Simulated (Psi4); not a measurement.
H4Se4Sn (SMILES [SeH][Sn]([SeH])([SeH])[SeH]), singlet, at a GFN2-xTB geometry (such geometries of metal compounds can be far from the true shape) (core potentials on Sn).

Psi4 was given this input:
```
memory 2 GB

molecule {
0 1
  Se    0.15786753    1.99662972   -1.65907460
  Sn    0.01486756    0.02332549    0.00596337
  Se   -1.97242500    0.46020265    1.61084618
  Se   -0.37810917   -2.22914140   -1.24876831
  Se    2.22936653   -0.20172374    1.29989251
  H    -1.23963685    1.94769934   -2.00561007
  H    -1.67253032   -0.66036462    2.45901986
  H    -1.80596553   -2.08125466   -1.30492847
  H     2.72695931   -1.25524012    0.45489456
}

set basis def2-sv(p)

energy('pbe')
print_variables()
```

Q: Predict the number of basis functions from Psi4 with PBE/def2-SV(P).

A: 162

Q: Estimate the dipole moment that PBE/def2-SV(P) returns for this input.

A: 0.96 D

Q: Estimate the total energy that PBE/def2-SV(P) returns for this input.

A: -9820.3973 Eh

Q: Predict the nuclear repulsion energy from PBE/def2-SV(P).

A: 1593.7378 Eh

Q: Roughly what does it cost on one core?

A: very roughly 26 core-seconds.
